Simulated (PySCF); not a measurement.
## Core-level binding energies of `Cl[CH2][GeH]([GeH3])[GeH3]`

Species: CH9ClGe3.
Structure used (PBE0-D3(BJ)/def2-SVP), in Å, numbered top down from 1:
```
atom  x, y, z in Å
Cl1   -0.8505   -1.0963    2.1928
C2    -0.9266   -1.6493    0.4925
Ge3   -0.0767   -0.2837   -0.6583
Ge4   -1.3093    1.7783   -0.3477
Ge5    2.2359   -0.0959    0.0444
H6    -1.9838   -1.7971    0.2323
H7    -0.4074   -2.6153    0.4275
H8    -0.1689   -0.7683   -2.1246
H9    -2.8219    1.4838   -0.3402
H10   -1.0048    2.7568   -1.4981
H11   -0.9210    2.4436    0.9826
H12    2.8179   -1.5005    0.2955
H13    3.0711    0.5954   -1.0499
H14    2.3392    0.7279    1.3385
```

Method used: delta-SCF UKS SCAN, pcX-2 on the ionised atom, pcseg-1 elsewhere, spin-free X2C (PySCF). Each binding energy is the total energy of the core-ionised species, with the hole localised on one atom, minus that of the ground state; both are solved self-consistently, so orbital relaxation is included.

**Question.** Give the core binding energies atom by atom.

**Answer.** 
```
atom(s)      environment     level  binding energy (eV)  2p1/2 (eV)  count
    Cl1   alkyl chlorine     Cl 1s              2828.48           –      1
     C2  sp3 C–Cl carbon      C 1s               291.69           –      1
    Cl1   alkyl chlorine  Cl 2p3/2               205.86      207.52      1
```

**Question.** What is the longest wavelength that can ionise Cl 2p3/2 of Cl1 vertically?

**Answer.** λ = hc/E = 12398.42 eV Å / 205.86 eV = 60.227 Å.

The 2p values add to the ΔSCF energy of one spin-free hole a correction within the shell (spin–orbit coupling, ligand field). 2p1/2 minus 2p3/2 (ligand field included): Cl 1.65 eV. No level of germanium is listed. One conformer (not necessarily the lowest) at the PBE0-D3(BJ)/def2-SVP geometry, without solvent, vibrations or thermal averaging.

Hardware: x86-64 server, one thread, on a shared host. Cost: 18 s of wall time.
